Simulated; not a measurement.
A nudged elastic band was laid between two geometries of FH3OSi + H4OSi (12 atoms, charge 0, multiplicity 1).

All numbers below come from RKS PBE0-D4/def2-SVP.

```yaml
movable_images: 5
climbing_image: yes
spring: 5.0 eV/Å²
optimiser: quadratic models (default)
start_path: through a guess of the saddle point
force_threshold: 0.05 eV/Å
iteration_limit: 60
end_points: relaxed
```

First end point:

```xyz
12
Properties=species:S:1:pos:R:3
Si -2.197 0.290 -0.561
F -1.223 -0.519 -1.616
H -3.428 0.685 -1.285
H -2.463 -0.687 0.529
O -1.412 1.644 -0.079
H 0.552 -0.197 -0.850
O 0.927 0.230 -0.064
Si 2.160 -0.564 0.749
H -0.488 1.463 0.173
H 2.476 0.285 1.928
H 1.727 -1.922 1.194
H 3.368 -0.707 -0.118
```

Last end point:

```xyz
12
Properties=species:S:1:pos:R:3
Si -1.151 0.608 -0.303
F -1.215 -2.236 -1.373
H -1.168 0.908 -1.751
H -2.410 0.017 0.216
O -0.778 2.034 0.457
H -0.584 -1.843 -0.803
O 0.076 -0.501 0.025
Si 1.693 -0.302 0.441
H -0.939 2.094 1.403
H 1.797 0.256 1.820
H 2.314 -1.653 0.390
H 2.366 0.616 -0.522
```

Task: Which bonds break or form, and what moves?

Result: Bonds broken: Si1–F2, H6–O7. Bonds formed: Si1–O7, F2–H6. FH3OSi + H4OSi becomes FH + H6O2Si2.

Task: Give the energies along the band, and the barrier.

Result: The forces met the threshold. The highest image is number 4 of 0 to 6, 24.8 kcal/mol above the first end and 15.7 kcal/mol above the last; the last end lies 9.1 kcal/mol above the first. A vibrational analysis at the climbing image gives one clearly imaginary mode, 573i cm⁻¹: a first-order saddle point. The orbitals stay closed-shell, which can raise the energy where a bond breaks towards radicals; this wasn't checked here.

| image | path coordinate (Å) | energy (kcal/mol) | Si1–F2 (Å) | H6–O7 (Å) | Si1–O7 (Å) |
| --- | --- | --- | --- | --- | --- |
| 0 | 0.00 | 0.0 | 1.65 | 0.97 | 3.16 |
| 1 | 1.75 | 0.2 | 1.65 | 0.97 | 3.23 |
| 2 | 3.50 | 0.7 | 1.65 | 0.97 | 3.32 |
| 3 | 5.24 | 8.8 | 1.65 | 0.97 | 2.96 |
| 4 | 6.99 | 24.8 | 1.91 | 1.10 | 1.83 |
| 5 | 7.72 | 11.3 | 2.51 | 1.58 | 1.71 |
| 6 | 8.45 | 9.1 | 3.04 | 1.71 | 1.69 |

Task: What is the geometry of the highest image?

Result: 
```xyz
12
Properties=species:S:1:pos:R:3
Si -1.280 0.291 -0.439
F -1.580 -1.484 -1.066
H -1.305 0.761 -1.840
H -2.498 0.140 0.402
O -0.537 1.643 0.285
H -0.407 -1.536 -0.567
O 0.164 -0.759 -0.039
Si 1.736 -0.286 0.422
H -0.795 1.822 1.193
H 1.692 0.248 1.807
H 2.532 -1.544 0.385
H 2.276 0.704 -0.544
```

Task: What are the harmonic wavenumbers there?

Result: 573i, 49, 108, 156, 200, 316, 347, 505, 536, 586, 655, 711, 752, 809, 832, 890, 944, 955, 964, 984, 997, 1006, 1120, 2203, 2251, 2267, 2283, 2293, 2312, 3935 cm⁻¹.

The band took 30 iterations and about 11 core-minutes.

The run took 5.6 min on 2 threads of Intel(R) Xeon(R) 6975P-C (Granite Rapids), with other jobs on the host, peak memory 0.29 GiB.
